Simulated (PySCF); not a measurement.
Structure problem from calculated spectra and properties.

Elements present: C, H and O. Monoisotopic mass: 112.0888 u.

- Triplet: lowest triplet excitation (Tamm–Dancoff): 3.15 eV [TDA PBE0/def2-SVPD]
- Valence photoelectron: vertical ionisation energy: 9.10 eV [ΔSCF PBE0/def2-SVPD]
- UV, strongest line: among the 10 lowest singlet transitions: S2 at 5.94 eV (209 nm, f = 0.273) [TDDFT PBE0/def2-SVPD]
- Rotational structure: rotational constants A, B, C: 3.144, 1.500, 1.308 GHz [PBE0-D3(BJ)/def2-SVP]
- 13C NMR: chemical shifts (computed TMS as zero) by class: 203.5 (1 C), 135.7 (1 C), 135.0 (1 C), 46.2 (1 C), 28.0 (3 C) ppm [GIAO PBE/pcSseg-1]
- Dipole: 2.67 D [PBE0/def2-SVPD]

The electronic properties come from PySCF, for the isolated species, density fitting. Levels stand in brackets. The structure is a single PBE0-D3(BJ)/def2-SVP conformer in the gas phase; no vibrational or solvent corrections. Each NMR value is the plain mean over a class of atoms that symmetry, rotation or inversion makes alike.

**Question.** Which formula fits the mass and the elements?

**Answer.** C7H12O (calculated 112.0888). No other formula that holds each of these elements comes within 0.0003 u with a fitting electron parity and a possible valence count.

**Question.** Give a SMILES that accounts for the data.

**Answer.** Numbering: `[CH2:1]=[CH:2][C:3](=[O:4])[C:5]([CH3:6])([CH3:7])[CH3:8]`. Its formula, C7H12O, gives 2 degrees of unsaturation: 0 rings and 2 π bonds in the structure found. 7 carbons fall into 5 classes; from least to most shielded: ketone carbonyl carbon [C3] (203.5 ppm), terminal =CH2 carbon [C1] (135.7 ppm), alkene CH carbon [C2] (135.0 ppm), sp3 carbon next to a carbonyl [C5] (46.2 ppm), methyl carbon [C6/C7/C8] (28.0 ppm, 3 C). The first electron is taken from the HOMO, whose largest Löwdin shares are 0.56 on the ketone oxygen, 0.12 on the ketone carbonyl carbon, 0.11 on the sp3 carbon next to a carbonyl and 0.09 on the alkene CH carbon. By its constants the optimised geometry is an asymmetric top. Structure: `C(C(C(C)(C)C)=O)=C`. Computed isomers that give other values at the same levels: `CO[C@H]1C=CCCC1` (vertical ionisation energy: 8.74 eV); `O=CC1CCCCC1` (rotational constant A: 3.009 GHz; this holds for the one conformer computed); `COC1=CCCCC1` (rotational constant A: 4.166 GHz; this holds for the one conformer computed). The assignments are read from this structure; whether some other isomer fits the data as well wasn't checked.

The values belong to the conformer `[CH2:1]=[CH:2][C:3](=[O:4])[C:5]([CH3:6])([CH3:7])[CH3:8]`: C1–C2–C3–O4 -1°, C2–C3–C5–C6 61°.

Wall time of the runs with 20 atoms in the input: PBE/pcSseg-1 NMR shielding, 40 s; PBE0-D3(BJ)/def2-SVP geometry optimisation (3 runs), 58 to 81 s each; TDDFT PBE0/def2-SVPD (2 runs), 3.9 to 4.6 min each. They ran on one thread (processor not recorded). Each time covers all that its run computed.
